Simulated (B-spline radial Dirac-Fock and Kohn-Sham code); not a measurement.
# The Lv atom: differential elastic cross section for electrons at 67.6 keV

Calculated with a radial atomic solver, using relativistic (Dirac) partial waves in the static field of the Dirac-Fock atom with Furness-McCarthy exchange, without polarisation or absorption potentials.

The run's input, task.json:

```json
{"items": [{
  "Z": 116,
  "q": 0,
  "cfg": [[1, 0, 2], [2, 0, 2], [2, 1, 6], [3, 0, 2], [3, 1, 6], [3, 2, 10], [4, 0, 2], [4, 1, 6], [4, 2, 10], [4, 3, 14], [5, 0, 2], [5, 1, 6], [5, 2, 10], [5, 3, 14], [6, 0, 2], [6, 1, 6], [6, 2, 10], [7, 0, 2], [7, 1, 4]],
  "A": 293,
  "rrms": 6.1226,
  "do": "elastic",
  "energies": [[67600.0, 0]],
  "theta": [0, 10, 20, 30, 40, 50, 60, 70, 80, 90, 100, 110, 120, 130, 140, 150, 160, 170, 180]
}]}
```

Command: `python xray2_run.py task.json out`

```csv
θ (°),dσ/dΩ (a₀²/sr),Sherman function
0,990,0.000
10,0.680,0.003
20,0.0766,-0.009
30,0.0209,-0.030
40,0.00756,0.001
50,0.00330,0.124
60,0.00171,0.287
70,0.00107,0.341
80,0.000788,0.184
90,0.000667,-0.123
100,0.000622,-0.435
110,0.000618,-0.649
120,0.000636,-0.737
130,0.000667,-0.718
140,0.000701,-0.628
150,0.000734,-0.495
160,0.000761,-0.338
170,0.000778,-0.171
180,0.000784,0.000
```

The total elastic cross section is 1.59 a₀², the first transport cross section 0.0172 a₀² and the second, weighted with (3/2) sin²θ, 0.0325 a₀². The mean deflection is ⟨1 − cos θ⟩ = 0.0109, and 0.26 % of the collisions scatter beyond 90°.

On this grid of angles the cross section has a minimum near 110°.
